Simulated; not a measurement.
Species: the silver ion Ag2+. Configuration: [Ar] 3d10 4s2 4p5.5 4d9 4f0.5 (fractional occupations, a model configuration).

Calculated with a radial shooting solver on a logarithmic mesh with Libxc functionals: Dirac Kohn-Sham, PBEsol, spin-unpolarised, spherical densities, finite nucleus; open shells fill j = l - 1/2 first; Fermi nuclear charge, rms radius 4.5454 fm.

Energy parts (Ry):
total: -10624.17953
kinetic: 11117.49902
electron-nucleus: -25677.43416
Hartree: 4227.55228
exchange-correlation: -291.79667

Orbitals (lengths in bohr, moments of r in powers of bohr):
orbital	occ.	eigenvalue (Ry)	<1/r>
1s1/2	2	-1861.758	49.42
2s1/2	2	-275.9261	11.38
2p1/2	2	-256.6232	11.37
2p3/2	4	-243.7467	10.68
3s1/2	2	-52.34418	3.981
3p1/2	2	-44.66247	3.888
3p3/2	4	-42.38948	3.721
3d3/2	4	-28.77366	3.557
3d5/2	6	-28.31569	3.514
4s1/2	2	-9.08011	1.531
4p1/2	2	-6.64452	1.412
4p3/2	3.5	-6.26087	1.359
4d3/2	4	-2.53871	1.057
4d5/2	5	-2.49071	1.044
5s1/2	0	-1.73957	0.5332
5p1/2	0	-1.24750	0.4451
5p3/2	0	-1.20848	0.4313
5d3/2	0	-0.65108	0.2693
5d5/2	0	-0.64796	0.2676
4f5/2	0.5	-0.40483	0.1841
4f7/2	0	-0.40481	0.1840

The highest occupied level is 4f5/2 at -5.508 eV. The configuration is held as typed, so some empty levels lie below it. Summed over all electrons, <r^2> = 50.31 bohr^2, which gives a Langevin (diamagnetic) susceptibility term of -39.8 x 10^-6 cm^3/mol. The electron density at the nucleus is 1.455e+05 e/bohr^3.

Run time: the calculation behind this took 0.14 s on one thread of Arm Neoverse V2. The host was shared with other jobs, which can slow a run.
